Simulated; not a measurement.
Species: Re7+. Configuration: [Xe] 4f14. Method: non-relativistic Kohn-Sham, SCAN, spin-polarised, spherical densities, point nucleus; meta-GGA in the generalised Kohn-Sham scheme; relativity is left out, which matters for an element this heavy; computed with a radial shooting solver on a logarithmic mesh with Libxc functionals.

Normalised radial functions P(r) = r R(r), r in bohr:

r	4d	5s
0.001005	0.0000	0.0402
0.001329	0.0000	0.0518
0.001745	0.0001	0.0659
0.00229	0.0001	0.0828
0.003006	0.0002	0.1027
0.003946	0.0006	0.1249
0.005221	0.0012	0.1485
0.006853	0.0027	0.1690
0.008995	0.0058	0.1817
0.01181	0.0122	0.1788
0.01562	0.0257	0.1489
0.0205	0.0516	0.0839
0.02691	0.0999	-0.0200
0.03533	0.1844	-0.1490
0.04637	0.3203	-0.2630
0.06135	0.5181	-0.2925
0.08053	0.7388	-0.1687
0.1057	0.9005	0.1008
0.1387	0.8526	0.3705
0.1836	0.4369	0.3883
0.241	-0.3121	0.0219
0.3163	-1.1162	-0.4762
0.4151	-1.5612	-0.6027
0.5449	-1.4363	-0.1103
0.721	-0.9215	0.6919
0.9464	-0.4248	1.1314
1.242	-0.1318	1.0028
1.63	-0.0261	0.5554
2.157	-0.0025	0.1780
2.832	-0.0001	0.0317
3.717	0.0000	0.0026

4d: eigenvalue -359.25 eV, 1 radial node at r = 0.217 bohr, <r> = 0.502 bohr, 90 % of the charge inside 0.750 bohr. 5s: eigenvalue -163.70 eV, 4 radial nodes at r = 0.0257, 0.0965, 0.244, 0.567 bohr, <r> = 1.10 bohr, 90 % of the charge inside 1.55 bohr.

Run time: the calculation behind this needed 0.23 s on one thread (processor not recorded).
